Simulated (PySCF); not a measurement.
Screening by computed properties: pick the candidate that meets the target.

Species are written as SMILES; each is one conformer at its optimised geometry, gas phase, non-relativistic unless stated; the electronic structure was computed with PySCF and density fitting.

The conformers computed, where there is a choice (atom-mapped SMILES and torsion angles):
- `[CH3:1][CH2:2][C:3]1=[CH:4][PH:5]1`: C1–C2–C3–C4 -2°
- `[H]/[N:1]=[CH:2]\[CH:3]=[CH:4]\[Si:5]([F:6])([F:7])[F:8]`: N1–C2–C3–C4 180°, C3–C4–Si5–F6 0°
- `[CH3:1][C:2](=[O:3])/[P:4]=[P:5]\[C:6]([F:7])([F:8])[F:9]`: C1–C2–P4–P5 -111°, P4–P5–C6–F7 163°
- `[CH:1]#[C:2][Si@H:3]([NH2:4])[C:5]([F:6])([F:7])[F:8]`: C2–Si3–C5–F6 -54°, H–N4–Si3–C2 67°, H–N4–Si3–C2 -84°

Question: Wanted: HOMO–LUMO gap between 4 eV and 6.5 eV (B3LYP/def2-SVPD) and lowest triplet excitation (Tamm–Dancoff) above 3.6 eV (TDA B3LYP/def2-SVPD), at GFN2-xTB geometries. Which candidate meets both?
A. `CCC1=CP1`
B. `CC(=O)/P=P\C(F)(F)F`
C. `[H]/N=C\C=C\[Si](F)(F)F`
D. `C#C[Si@H](N)C(F)(F)F`

Answer: A. Computed values:
| species | HOMO–LUMO gap | lowest triplet excitation (Tamm–Dancoff) |
| --- | --- | --- |
| CC(=O)/P=P\C(F)(F)F | 3.57 eV | 2.04 eV |
| [H]/N=C\C=C\[Si](F)(F)F | 5.21 eV | 3.29 eV |
| CCC1=CP1 | 6.08 eV | 4.00 eV |
| C#C[Si@H](N)C(F)(F)F | 6.91 eV | 4.95 eV |

Question: Wanted: static isotropic polarisability above 71 au (B3LYP/def2-SVPD) and lowest singlet excitation below 3 eV (TDDFT B3LYP/def2-SVPD), at GFN2-xTB geometries. Which candidate meets both?
A. `[H]/N=C\C=C\[Si](F)(F)F`
B. `N#CC=C=O`
C. `CCC1=CP1`
D. `CC(=O)/P=P\C(F)(F)F`

Answer: D. Computed values:
```
                species  static isotropic polarisability  lowest singlet excitation
               N#CC=C=O                          42.4 au                    3.63 eV
[H]/N=C\C=C\[Si](F)(F)F                          69.9 au                    3.95 eV
               CCC1=CP1                          72.5 au                    5.15 eV
    CC(=O)/P=P\C(F)(F)F                          95.0 au                    2.57 eV
```

Question: Wanted: smallest rotational constant below 0.76 GHz (GFN2-xTB) and electronic spatial extent ⟨r²⟩ about the centre of nuclear charge above 1000 bohr² (B3LYP/def2-SVPD), at GFN2-xTB geometries. Which candidate meets both?
A. `CC(=O)/P=P\C(F)(F)F`
B. `CCC1=CP1`
C. `[H]/N=C\C=C\[Si](F)(F)F`
D. `FC(F)(F)[Si@@H](N)C#C`
E. `N#CC=C=O`

Answer: C. Computed values:
```csv
species,smallest rotational constant,electronic spatial extent ⟨r²⟩ about the centre of nuclear charge
[H]/N=C\C=C\[Si](F)(F)F,0.714 GHz,1533 bohr²
CC(=O)/P=P\C(F)(F)F,0.797 GHz,1457 bohr²
FC(F)(F)[Si@@H](N)C#C,1.047 GHz,1124 bohr²
CCC1=CP1,1.898 GHz,652 bohr²
N#CC=C=O,2.606 GHz,420 bohr²
```

Timing: 5 timed runs behind this (TDDFT B3LYP/def2-SVPD; inputs of 6 to 12 atoms) needed 6.1 s to 1.9 min of wall time each (median 48 s), on one thread of various Arm Neoverse and Intel Xeon processors (where recorded). Some hosts were shared with other jobs, which can slow a run.
